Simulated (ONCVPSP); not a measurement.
## How hard is this palladium (Pd) ONCV potential?

| Property | Result |
| --- | --- |
| Element | palladium |
| Generator | ONCVPSP 4.0.1 |
| Type | optimised norm-conserving Vanderbilt (ONCV) |
| Functional | BLYP |
| Relativity | scalar-relativistic |
| Frozen core | [Ar] 3d10 |
| Valence charge | 18 |
| Reference configuration | 4s2 4p6 4d8 (charge +2) |
| Partial waves | 4s: rc 1.05 bohr, ncon 4, nbas 8, qcut 7.4 1/bohr, 3 projectors, debl 3.3 Ha; 4p: rc 1.40 bohr, ncon 4, nbas 7, qcut 8.9 1/bohr, 2 projectors, debl 2.9 Ha; 4d: rc 1.30 bohr, ncon 5, nbas 8, qcut 8.3 1/bohr, 2 projectors, debl 2.6 Ha |
| Local potential | polynomial inside 0.85 bohr (lpopt 5, dvloc0 0 Ha) |
| Core correction | polynomial model core, fcfact 0.4 |

In the s channel the program set the typed energies aside and used -4.057, 0.250, 3.550 Ha.

**Question.** For each optimised wave give the share of its norm inside rc, the residual kinetic energy above qcut (Ha) and the cutoffs (Ha) for errors of 10, 1, 0.1 and 0.01 mHa per electron.

**Answer.**

```tsv
wave	norm inside rc	residual KE	10 mHa	1 mHa	0.1 mHa	0.01 mHa
4s	0.666	7.5e-03	26.3	120.0	159.4	212.4
s projector 2	0.025	1.3e-03	20.1	28.7	60.7	144.5
s projector 3	0.021	3.3e-03	23.3	34.4	97.7	232.7
4p	0.847	1.3e-05	13.3	27.6	34.4	43.6
p projector 2	0.029	8.0e-06	10.2	14.9	31.9	39.1
4d	0.519	3.4e-04	24.2	31.2	48.1	105.7
d projector 2	0.056	3.1e-04	22.1	30.4	38.3	127.3
```

The occupied waves need 120 Ha and 159 Ha for 1 and 0.1 mHa.

The ONCVPSP run behind this took 4.2 s on one thread (processor not recorded).
